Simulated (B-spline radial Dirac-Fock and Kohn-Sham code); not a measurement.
Elastic scattering of 34.9 keV electrons by the Fl atom

Level of theory: relativistic (Dirac) partial waves in the static field of the Dirac-Fock atom with Furness-McCarthy exchange, without polarisation or absorption potentials; a B-spline atomic structure program.

Input of the calculation (task.json; shells as n, l, electrons):

```json
{"items": [{
  "Z": 114,
  "q": 0,
  "cfg": [[1, 0, 2], [2, 0, 2], [2, 1, 6], [3, 0, 2], [3, 1, 6], [3, 2, 10], [4, 0, 2], [4, 1, 6], [4, 2, 10], [4, 3, 14], [5, 0, 2], [5, 1, 6], [5, 2, 10], [5, 3, 14], [6, 0, 2], [6, 1, 6], [6, 2, 10], [7, 0, 2], [7, 1, 2]],
  "A": 290,
  "rrms": 6.1036,
  "do": "elastic",
  "energies": [[34900.0, 0]],
  "theta": [0, 0.5, 1, 2, 4, 8, 12, 16, 24, 32, 45, 60, 75, 90, 105, 120, 135, 150, 165, 180]
}]}
```

Command: `python xray2_run.py task.json out`

```
θ (°)  dσ/dΩ (a₀²/sr)  Sherman function
    0             729             0.000
  0.5             569             0.000
    1             340             0.000
    2             117             0.000
    4            21.0             0.000
    8            2.62             0.001
   12           0.775             0.005
   16           0.318             0.009
   24          0.0923            -0.002
   32          0.0402            -0.039
   45          0.0145            -0.057
   60         0.00559             0.135
   75         0.00256             0.407
   90         0.00149             0.258
  105         0.00127            -0.360
  120         0.00151            -0.675
  135         0.00195            -0.605
  150         0.00239            -0.411
  165         0.00271            -0.203
  180         0.00283             0.000
```

The total elastic cross section is 2.19 a₀², the first transport cross section 0.0434 a₀² and the second, weighted with (3/2) sin²θ, 0.0772 a₀². The mean deflection is ⟨1 − cos θ⟩ = 0.0198, and 0.49 % of the collisions scatter beyond 90°.

On this grid of angles the cross section has a minimum near 105°.

Phase shifts modulo π (rad) for κ = −1 to −5: 1.084, -0.955, 1.071, 0.311, -0.238.
